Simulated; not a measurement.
Question: These are the eigenvalues of the occupied orbitals of an atom or ion with whole-number occupations (eV). Calculated with a radial shooting solver on a logarithmic mesh with Libxc functionals: Dirac Kohn-Sham, BLYP, spin-unpolarised, spherical densities, finite nucleus; Fermi nuclear charge, rms radius of each element as measured or else 0.836 A^(1/3) + 0.57 fm.

| orbital | eigenvalue |
|---|---|
| 1s1/2 | -150618.1 |
| 2s1/2 | -30214.74 |
| 2p1/2 | -29331.50 |
| 2p3/2 | -22842.20 |
| 3s1/2 | -8685.335 |
| 3p1/2 | -8270.369 |
| 3p3/2 | -6730.395 |
| 3d3/2 | -6079.988 |
| 3d5/2 | -5788.274 |
| 4s1/2 | -3113.713 |
| 4p1/2 | -2918.211 |
| 4p3/2 | -2487.942 |
| 4d3/2 | -2180.390 |
| 4d5/2 | -2103.813 |
| 4f5/2 | -1700.802 |
| 4f7/2 | -1678.715 |
| 5s1/2 | -1467.048 |
| 5p1/2 | -1380.096 |
| 5p3/2 | -1240.497 |

Which element is it, and in what charge state? The configuration may be excited. Open shells, if any, fill j = l - 1/2 first.

Answer: Z = 102, nobelium, charge +35: No35+ in [Kr] 4d10 4f14 5s2 5p5. The list shows which subshells hold electrons but not how many an open one holds; the 1s level, -5535.1 hartree, gives Z - s = 105.2 by -(Z - s)^2/2, which with screening and relativity narrows Z to a few neighbours, and the depths of the outer levels then fix element, charge and occupations together.

The calculation behind this needed 0.14 s on one thread (processor not recorded).
